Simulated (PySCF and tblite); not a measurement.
Values are calculated unless marked as measured or tabulated.
## Rotation: stationary points, barriers and rates

System: C6H6Cl2, numbered as in [Cl:1][CH:2]([Cl:3])[CH:4]1[CH:5]=[CH:6][CH:7]=[CH:8]1.

Motion: rotation about the C2–C4 bond (torsion Cl1–C2–C4–C5 from 62° to 179°, rising). The path came from a restrained scan, a climbing-image band and a saddle search at GFN2-xTB; energies are PBE0/pcSseg-1 + D3(BJ)//GFN2-xTB, thermal terms GFN2-xTB. Rates follow Eyring's equation with the number of equivalent paths and no tunnelling. Run with tblite and PySCF.

```tsv
point	symmetry	E(GFN2) kcal/mol	E(DFT) kcal/mol	ZPE change kcal/mol	lowest mode cm⁻¹	dipole D
start	Cs	0.0	0.0	0.00	65	2.18
saddle	C1	3.7	7.2	-0.06	57i	2.08
end	C1	0.3	1.1	-0.05	64	2.04
```

| Quantity | Value |
| --- | --- |
| Electronic barrier | 7.2 kcal/mol |
| Barrier with zero-point energy | 7.1 kcal/mol |
| ΔH‡ (298 K) | 6.5 kcal/mol |
| ΔS‡ (298 K, symmetry apart) | -3.9 cal/(mol K) |
| Paths | 2 equivalent paths |
| End point | a different minimum |
| Mean lifetime of the start against this motion at 298 K | 37 ns |
| Cost | 85 s on 1 thread of Arm Neoverse V2 (shared host) (rough), peak memory 0.84 GiB, launched as `OMP_NUM_THREADS=1 python ens_run.py task.json out` |

| T/K | ΔG‡ kcal/mol | k s⁻¹ | ΔG kcal/mol | k back s⁻¹ |
| --- | --- | --- | --- | --- |
| 150 | 7.3 | 135 | 1.1 | 2300 |
| 200 | 7.4 | 6.2×10⁴ | 1.1 | 4.5×10⁵ |
| 250 | 7.6 | 2.5×10⁶ | 1.1 | 1.1×10⁷ |
| 298 | 7.7 | 2.7×10⁷ | 1.1 | 8.8×10⁷ |
| 350 | 7.9 | 1.8×10⁸ | 1.1 | 4.4×10⁸ |
| 400 | 8.1 | 6.7×10⁸ | 1.1 | 1.4×10⁹ |
| 500 | 8.4 | 4.4×10⁹ | 1.2 | 7.5×10⁹ |

ΔG and ΔG‡ leave out symmetry numbers and mirror images; rates count paths: 2 out, 1 back.
